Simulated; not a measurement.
Species: C₂H₆Cl₂Si₂ (charge 0, singlet). SMILES: C=C([SiH2]Cl)[SiH2]Cl

Atoms: C1, C2, Si3, Cl4, Si5, Cl6, H7, H8, H9, H10, H11, H12. Bonds: C1-C2, C1-H7, C1-H8, C2-Si3, C2-Si5, Si3-Cl4, Si3-H9, Si3-H10, Si5-Cl6, Si5-H11, Si5-H12.

Optimised bond lengths (Å) and angles (degrees) at several levels: PBE/def2-TZVP with the program; B3LYP-D3(BJ)/def2-TZVP with the program; wB97X-V/def2-TZVP with the program.

```json
[
 {"coordinate": "C1-C2", "PBE/def2-TZVP": "1.349", "B3LYP-D3(BJ)/def2-TZVP": "1.339", "wB97X-V/def2-TZVP": "1.339"},
 {"coordinate": "C1-H7", "PBE/def2-TZVP": "1.097", "B3LYP-D3(BJ)/def2-TZVP": "1.087", "wB97X-V/def2-TZVP": "___"},
 {"coordinate": "C2-Si3", "PBE/def2-TZVP": "1.871", "B3LYP-D3(BJ)/def2-TZVP": "1.860", "wB97X-V/def2-TZVP": "___"},
 {"coordinate": "Si3-Cl4", "PBE/def2-TZVP": "2.075", "B3LYP-D3(BJ)/def2-TZVP": "2.071", "wB97X-V/def2-TZVP": "___"},
 {"coordinate": "Si3-H9", "PBE/def2-TZVP": "1.494", "B3LYP-D3(BJ)/def2-TZVP": "1.478", "wB97X-V/def2-TZVP": "___"},
 {"coordinate": "Si3-H10", "PBE/def2-TZVP": "1.491", "B3LYP-D3(BJ)/def2-TZVP": "1.474", "wB97X-V/def2-TZVP": "___"},
 {"coordinate": "C2-C1-H7", "PBE/def2-TZVP": "122.3", "B3LYP-D3(BJ)/def2-TZVP": "122.5", "wB97X-V/def2-TZVP": "___"},
 {"coordinate": "H7-C1-H8", "PBE/def2-TZVP": "115.3", "B3LYP-D3(BJ)/def2-TZVP": "115.1", "wB97X-V/def2-TZVP": "115.3"},
 {"coordinate": "C1-C2-Si3", "PBE/def2-TZVP": "118.4", "B3LYP-D3(BJ)/def2-TZVP": "119.0", "wB97X-V/def2-TZVP": "___"},
 {"coordinate": "Si3-C2-Si5", "PBE/def2-TZVP": "123.1", "B3LYP-D3(BJ)/def2-TZVP": "122.0", "wB97X-V/def2-TZVP": "___"},
 {"coordinate": "C2-Si3-Cl4", "PBE/def2-TZVP": "110.1", "B3LYP-D3(BJ)/def2-TZVP": "109.1", "wB97X-V/def2-TZVP": "109.1"}
]
```

Task: What belongs in the gaps?

Result: 
- C1-H7, wB97X-V/def2-TZVP: 1.090
- C2-Si3, wB97X-V/def2-TZVP: 1.861
- Si3-Cl4, wB97X-V/def2-TZVP: 2.060
- Si3-H9, wB97X-V/def2-TZVP: 1.481
- Si3-H10, wB97X-V/def2-TZVP: 1.478
- C2-C1-H7, wB97X-V/def2-TZVP: 122.4
- C1-C2-Si3, wB97X-V/def2-TZVP: 118.6
- Si3-C2-Si5, wB97X-V/def2-TZVP: 122.9
